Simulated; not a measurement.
All-electron atom: C3+ in [He] 2s1 (the NIST ground configuration). Method: Dirac Kohn-Sham, PBE, spin-unpolarised, spherical densities, finite nucleus; Fermi nuclear charge, rms radius 2.4702 fm; computed with a radial shooting solver on a logarithmic mesh with Libxc functionals.

X-ray form factor f0, the Fourier transform of the density (f0(0) = 3):

sin(theta)/lambda (1/angstrom)  f0 (electrons)
0.05                                     2.962
0.1                                      2.853
0.15                                     2.695
0.2                                      2.510
0.25                                     2.323
0.3                                      2.150
0.4                                      1.874
0.5                                      1.686
0.6                                      1.550
0.8                                      1.327
1                                        1.112
1.25                                     0.862
1.5                                      0.654
2                                        0.372

The calculation behind this needed 0.03 s (wall time) on one thread (processor not recorded).
